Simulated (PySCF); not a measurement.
Molecule: SMILES C#CCCC(C)C, C7H12.

Bonds (- single, = double, # triple, : aromatic): C1#C2, C2-C3, C3-C4, C4-C5, C5-C6, C5-C7. C1 carries H8; C3 carries H9, H10; C4 carries H11, H12; C5 carries H13; C6 carries H14, H15, H16; C7 carries H17, H18, H19.

Frames of a GFN2-xTB Langevin trajectory at 400 K; GIAO PBE0/pcSseg-1 shieldings in PySCF, gas phase, non-relativistic; equivalent atoms averaged within each frame.

Chemical shifts δ = σref − σ; $^{13}$C (σref 186.93), $^{1}$H (σref 31.72) vs TMS, all at this level. The references are static minima.

How do the shifts (ppm) fluctuate along the trajectory?

Answers


```
         time (fs)    C2    C1    C4    C5  C6/C7    C3  H11/H12  H9/H10   H13     H8
optimised geometry  88.8  75.7  41.0  28.4   23.9  18.4     1.26    2.41  2.11   1.36
               250  95.7  79.3  47.6  30.5   27.9  19.6     1.88    1.78  1.60   1.18
               425  94.7  76.6  47.6  29.1   25.3  16.6     1.92    2.38  2.78   0.84
               625  90.4  75.4  30.7  29.2   25.9  15.2     1.17    3.12  1.46   1.51
               800  90.2  75.6  36.3  29.6   29.3  10.5     1.72    1.73  2.24  -0.02
              1000  93.4  75.2  42.6  33.9   32.5  17.8     1.32    3.53  1.55   2.18
    mean of frames  92.9  76.4  41.0  30.4   28.2  16.0     1.60    2.51  1.93   1.14
standard deviation   2.5   1.7   7.4   2.0    2.9   3.5     0.34    0.80  0.57   0.82
```

5 frames give an uncertainty of the mean of about the standard deviation over 2.2 at best, since frames this close in time may not be independent; classical motion lacks zero-point vibration, and the reference would need the same averaging.

Time and hardware: 6 timed runs behind this (PBE0/pcSseg-1 NMR shielding; inputs of 19 atoms) took 20 to 61 s of wall time each (median 20 s), on one thread of Arm Neoverse V2 (where recorded). Some hosts were shared with other jobs, which can slow a run.
